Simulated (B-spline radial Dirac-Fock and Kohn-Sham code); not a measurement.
Subshell cross sections of Cm⁶⁺, photon energy 1330 eV

System: Cm⁶⁺, [Rn] 5f4.

The run's input, task.json:

```json
{"items": [{
  "Z": 96,
  "q": 6,
  "cfg": [[1, 0, 2], [2, 0, 2], [2, 1, 6], [3, 0, 2], [3, 1, 6], [3, 2, 10], [4, 0, 2], [4, 1, 6], [4, 2, 10], [4, 3, 14], [5, 0, 2], [5, 1, 6], [5, 2, 10], [5, 3, 4], [6, 0, 2], [6, 1, 6]],
  "A": 247,
  "rrms": 5.8153,
  "do": ["binding", "quiet", "photo"],
  "hv": [32.2, 34.8, 55.3, 129.0, 150.0, 175.0, 1020.0, 1230.0, 1260.0, 1330.0, 1550.0, 2020.0, 2060.0, 2690.0, 5150.0, 6310.0, 8810.0, 14400.0, 15200.0, 32100.0, 34400.0, 52100.0, 104000.0, 123000.0]
}]}
```

Launch: `python xray_run.py task.json out`

Method: a relativistic central-field model (Hartree-Slater potential of the initial state, Latter tail, multipole expansion of the photon field, Dirac-Fock thresholds). Computed with a radial atomic solver. The asymmetry parameter β is from the dipole term alone. Kinetic energies are from the vacuum level. Open shells are spread statistically over j, without multiplet splitting.

The last column is dσ/dΩ = σ/(4π) · [1 + β P₂(cos θ)] at θ = 0° from the polarisation vector of linearly polarised light.

```tsv
subshell	electrons	binding (eV)	kinetic (eV)	σ (kb)	β	dσ/dΩ (kb/sr)
N3 (4p3/2)	4	1308.1	21.94	132	-0.35	6.78
N4 (4d3/2)	4	1018.8	311.2	183	0.08	15.8
N5 (4d5/2)	6	965.3	364.7	292	0.51	35.1
N6 (4f5/2)	6	582.7	747.3	491	0.78	69.5
N7 (4f7/2)	8	568.7	761.3	630	0.81	90.9
O1 (5s)	2	482.5	847.5	12.9	1.45	2.53
O2 (5p1/2)	2	406.9	923.1	10.6	1.09	1.76
O3 (5p3/2)	4	333.6	996.4	42.9	1.12	7.22
O4 (5d3/2)	4	219.0	1111.0	45.6	0.88	6.83
O5 (5d5/2)	6	207.8	1122.2	68.6	1.19	11.9
O6 (5f5/2)	1.71	88.10	1241.9	14.9	1.03	2.41
O7 (5f7/2)	2.29	86.49	1243.5	19.0	1.05	3.10
P1 (6s)	2	137.6	1192.4	3.37	1.52	0.676
P2 (6p1/2)	2	110.6	1219.4	2.59	1.26	0.465
P3 (6p3/2)	4	94.96	1235.0	9.24	1.22	1.63
```

Branching ratios of the spin-orbit partners (statistical value in brackets): 4d 1.59 (1.50), 4f 1.28 (1.33), 5p 4.05 (2.00), 5d 1.50 (1.50), 5f 1.27 (1.33), 6p 3.57 (2.00).

Run: 11 s of CPU time on 1 thread of Neoverse-N1 (shared host), peak memory 0.43 GiB.
